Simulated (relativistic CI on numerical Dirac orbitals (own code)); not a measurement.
**Line list: Electric-dipole lines, Ac XL**

Computed by Dirac-Coulomb-Breit CI, KLI orbitals optimised for each configuration, model QED (radiative potential, 1s self-energy scaled to tabulated hydrogen-like ionisation energies), unscaled Slater integrals (own radial code, finite nucleus).

Configurations in the expansion (outside the closed core [Ar] 3d10): 4s²4p⁶4d¹⁰4f⁴, 4s²4p⁶4d⁹4f⁵, 4s²4p⁶4d¹⁰4f³5s, 4s²4p⁵4d¹⁰4f⁵, 4s²4p⁶4d¹⁰4f³5p, 4s²4p⁶4d¹⁰4f²5s², 4s²4p⁶4d¹⁰4f²5s5p, 4s4p⁶4d¹⁰4f⁵, 4s²4p⁶4d¹⁰4f³5d, 4s²4p⁶4d⁹4f⁴5s, 4s²4p⁶4d¹⁰4f²5p², 4s²4p⁶4d¹⁰4f²5s5d, 4s²4p⁶4d⁹4f³5s², 4s²4p⁶4d¹⁰4f³5f, 4s²4p⁶4d¹⁰4f²5p5d, 4s²4p⁶4d¹⁰4f³5g, 4s²4p⁶4d¹⁰4f³6s, 4p⁶4d¹⁰4f⁶, 4s²4p⁶4d¹⁰4f³6p, 4s²4p⁶4d¹⁰4f³6d. Levels of other configurations are missing.

```
λ vac (nm)                  Lower                    Upper   A (s⁻¹)  E lower (cm⁻¹)  E upper (cm⁻¹)
    3.8577  4s²4p⁶4d¹⁰4f⁴ ⁵I4 [1]  4s²4p⁶4d⁹4f⁵ ³F°4 [385]  3.00e+10               0         2592227
    3.8698  4s²4p⁶4d¹⁰4f⁴ ⁵I4 [1]  4s²4p⁶4d⁹4f⁵ ³F°4 [364]  1.82e+10               0         2584102
    3.8766  4s²4p⁶4d¹⁰4f⁴ ⁵I4 [1]  4s²4p⁶4d⁹4f⁵ ³H°4 [356]  2.30e+11               0         2579557
    3.8795  4s²4p⁶4d¹⁰4f⁴ ⁵I4 [1]  4s²4p⁶4d⁹4f⁵ ³G°4 [351]  6.12e+10               0         2577670
    3.8950  4s²4p⁶4d¹⁰4f⁴ ⁵I4 [1]  4s²4p⁶4d⁹4f⁵ ⁵H°4 [328]  8.33e+10               0         2567383
    3.9115  4s²4p⁶4d¹⁰4f⁴ ⁵I4 [1]  4s²4p⁶4d⁹4f⁵ ³F°4 [312]  1.90e+10               0         2556576
    3.9387  4s²4p⁶4d¹⁰4f⁴ ³F2 [2]  4s²4p⁶4d⁹4f⁵ ³D°1 [372]  2.42e+11           47539         2586474
    3.9427  4s²4p⁶4d¹⁰4f⁴ ³F2 [2]  4s²4p⁶4d⁹4f⁵ ⁵P°1 [363]  7.09e+10           47539         2583855
    3.9517  4s²4p⁶4d¹⁰4f⁴ ⁵I5 [3]  4s²4p⁶4d⁹4f⁵ ³G°5 [393]  3.39e+10           65797         2596372
    3.9563  4s²4p⁶4d¹⁰4f⁴ ⁵I5 [3]  4s²4p⁶4d⁹4f⁵ ³H°6 [387]  4.41e+10           65797         2593397
    3.9707  4s²4p⁶4d¹⁰4f⁴ ⁵I5 [3]  4s²4p⁶4d⁹4f⁵ ³K°6 [365]  3.62e+10           65797         2584246
    3.9725  4s²4p⁶4d¹⁰4f⁴ ⁵I5 [3]  4s²4p⁶4d⁹4f⁵ ³H°6 [362]  2.29e+10           65797         2583119
    3.9753  4s²4p⁶4d¹⁰4f⁴ ⁵I4 [1]  4s²4p⁶4d⁹4f⁵ ³F°3 [243]  4.91e+10               0         2515516
    3.9869  4s²4p⁶4d¹⁰4f⁴ ⁵I4 [1]  4s²4p⁶4d⁹4f⁵ ⁵H°3 [233]  1.50e+11               0         2508240
    3.9940  4s²4p⁶4d¹⁰4f⁴ ⁵I5 [3]  4s²4p⁶4d⁹4f⁵ ³H°4 [333]  6.15e+10           65797         2569552
    3.9941  4s²4p⁶4d¹⁰4f⁴ ³F2 [2]  4s²4p⁶4d⁹4f⁵ ³F°2 [303]  9.73e+10           47539         2551251
    3.9975  4s²4p⁶4d¹⁰4f⁴ ⁵I5 [3]  4s²4p⁶4d⁹4f⁵ ⁵H°4 [328]  1.04e+11           65797         2567383
    3.9976  4s²4p⁶4d¹⁰4f⁴ ⁵I4 [4]  4s²4p⁶4d⁹4f⁵ ³D°3 [397]  4.09e+10           97215         2598741
    3.9999  4s²4p⁶4d¹⁰4f⁴ ⁵I4 [1]  4s²4p⁶4d⁹4f⁵ ⁵D°3 [222]  2.99e+10               0         2500091
    4.0032  4s²4p⁶4d¹⁰4f⁴ ⁵I6 [5]  4s²4p⁶4d⁹4f⁵ ³G°5 [393]  4.88e+10           98382         2596372
    4.0032  4s²4p⁶4d¹⁰4f⁴ ³F2 [2]  4s²4p⁶4d⁹4f⁵ ⁵G°2 [295]  1.74e+11           47539         2545526
    4.0044  4s²4p⁶4d¹⁰4f⁴ ⁵I4 [4]  4s²4p⁶4d⁹4f⁵ ³G°3 [390]  5.61e+10           97215         2594463
    4.0087  4s²4p⁶4d¹⁰4f⁴ ⁵I4 [4]  4s²4p⁶4d⁹4f⁵ ³H°5 [383]  1.97e+10           97215         2591778
    4.0227  4s²4p⁶4d¹⁰4f⁴ ⁵I6 [5]  4s²4p⁶4d⁹4f⁵ ³K°6 [365]  2.06e+10           98382         2584246
    4.0337  4s²4p⁶4d¹⁰4f⁴ ⁵I5 [3]  4s²4p⁶4d⁹4f⁵ ³H°6 [293]  2.42e+10           65797         2544888
    4.0639  4s²4p⁶4d¹⁰4f⁴ ³F2 [2]  4s²4p⁶4d⁹4f⁵ ⁵H°3 [233]  3.25e+10           47539         2508240
    4.1067  4s²4p⁶4d¹⁰4f⁴ ³K7 [7]  4s²4p⁶4d⁹4f⁵ ³M°8 [294]  1.75e+10          110373         2545437
    4.1074  4s²4p⁶4d¹⁰4f⁴ ³K8 [9]  4s²4p⁶4d⁹4f⁵ ³M°9 [308]  2.07e+10          117958         2552613
    4.1353  4s²4p⁶4d¹⁰4f⁴ ³K8 [9]  4s²4p⁶4d⁹4f⁵ ³M°9 [281]  1.84e+10          117958         2536134
    4.1601  4s²4p⁶4d¹⁰4f⁴ ⁵I6 [5]  4s²4p⁶4d⁹4f⁵ ⁵K°7 [226]  1.57e+10           98382         2502184
```

Terms are leading LS components. Brackets give the number of a level in order of energy, since labels repeat. The list gives strong lines, with weight on those to low levels, without lines whose two gauges differ by over a factor of 2.5, among the lowest 400 of 9864 levels, so that lines to higher ones, which can be the strongest, are missing. Levels whose partners in the same complex of configurations lie outside the list can be far off, and so can their lines. Rates are taken at the computed energies, electric ones in the length gauge.

At this charge energies of transitions that change n are usually good to better than 1 %, and those within a shell (Δn = 0) to a few per cent. Terms inside the open d or f shell come out 10 to 20 % too wide with unscaled integrals.

LS names give the leading component of a level, which can be under half, so a name can repeat, a term be missing and a line seem to break the LS rules.

Run time: the calculation behind this took 15 s of wall time on one thread (processor not recorded).
